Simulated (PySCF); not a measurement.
## Polarisability of `Cc1ccccc1[CH+]F`

Species: C8H8F (charge +1).
Atom-mapped SMILES: `[CH3:1][c:2]1[cH:3][cH:4][cH:5][cH:6][c:7]1[CH+:8][F:9]` (hydrogens: H10, H11, H12 on C1; H13 on C3; H14 on C4; H15 on C5; H16 on C6; H17 on C8)

Structure used (GFN2-xTB), in Å, numbered top down from 1:
```xyz
17
C8H8F angstrom
C     -1.765   -0.943    0.809
C     -0.441   -0.514    0.312
C      0.645   -1.371    0.374
C      1.901   -0.996   -0.087
C      2.125    0.275   -0.640
C      1.092    1.160   -0.726
C     -0.221    0.801   -0.257
C     -1.242    1.709   -0.356
F     -1.062    2.886   -0.862
H     -2.117   -0.293    1.611
H     -1.719   -1.959    1.193
H     -2.514   -0.914    0.017
H      0.513   -2.358    0.792
H      2.721   -1.697   -0.019
H      3.110    0.543   -0.991
H      1.234    2.145   -1.147
H     -2.265    1.538   -0.034
```

Level: B3LYP/def2-SVPD (PySCF), static field, nuclei fixed, core orbitals frozen in the response. The polarisability tensor in these axes (au):

```
x   113.52 -15.48  -9.82
y   -15.48 103.01 -16.77
z    -9.82 -16.77  59.15
```

**Question.** Diagonalise the tensor; give its mean and Δα, where Δα² is half the sum of the squared differences of the eigenvalues.

**Answer.** Principal values 50.14, 100.87 and 124.67 au; mean 91.89 au = 13.62 Å³ = 15.15 × 10⁻⁴⁰ C²·m²/J; Δα = 65.93 au (72 % of the mean).

**Question.** Traceless (Buckingham) quadrupole moment about the centre of nuclear charge: eigenvalues?

**Answer.** -18.90, 2.49, 16.41 D·Å. The values depend on the origin, since the species is charged. The electronic extent ⟨r²⟩ about the same centre is 1161 bohr², a root-mean-square distance of 2.25 Å for the 64 electrons.

**Question.** Along which axes do the principal values lie, and how far do the nuclei extend along each?

**Answer.** Largest value along (0.80, -0.60, 0.03), where the nuclei span 5.93 Å; middle along (0.55, 0.72, -0.42), 5.57 Å; least along (0.23, 0.35, 0.91), 1.76 Å. The response follows the extents in order.

**Question.** Rayleigh depolarisation ratio (linearly polarised light, static tensor)?

**Answer.** ρ = 3Δα²/(45ᾱ² + 4Δα²) = 13039.8/(379980 + 17386.4) = 0.0328.

The structure is a single GFN2-xTB conformer in the gas phase; no vibrational or solvent corrections.

These values come from a run that also computed excited states. On one thread, x86-64 server, no GPU, on a shared host, this took 63 s.
